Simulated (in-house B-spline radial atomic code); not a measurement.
Results of a calculation; reference values are marked as such.
# Extrapolating the RPA correlation energy in partial waves: Md IX (Md8+)

All-electron RPA on Hartree-Fock orbitals from an all-electron radial atomic-structure program (B-spline basis), scalar-relativistic (spin-free one-electron X2C), finite nucleus, configuration [Rn] 5f7, highest spin. Without the two-electron picture change, the correlation of inner shells comes somewhat too large for so heavy an element. With empty states up to angular momentum L the sums are:

```csv
L,E_c(L) (hartree)
5,-7.081756
6,-7.612045
7,-7.901314
8,-8.068745
9,-8.168475
```

For large l each further wave adds A/(l + 1/2)⁴, because the basis must build the cusp where two electrons meet.

(1) Estimate the limit from L = 8 and L = 9.

(2) How good is the estimate?

Results:

(1) Wave 9 adds -0.099730, against a sum of (l + 1/2)⁻⁴ of 1.22774e-04, so A = -812.31. The sum over l > 9 is ζ(4, 10.5) = 3.3168e-04, close to 1/(3 × 10³) = 3.3333e-04. The tail is -0.269427 and the limit -8.43790 hartree.

(2) A run to L = 11 sums to -8.27034 and extrapolates to -8.40433 hartree, 14.14 millihartree from the run before, so it has not settled and is itself too deep. The estimate differs from that by -33.57 millihartree, while the bare sum at L = 9 misses 235.9 millihartree (2.8 %).

Cost: 7 timed runs behind this needed 5.8 to 12 s of wall time each (median 8.8 s), on one thread (processor not recorded).
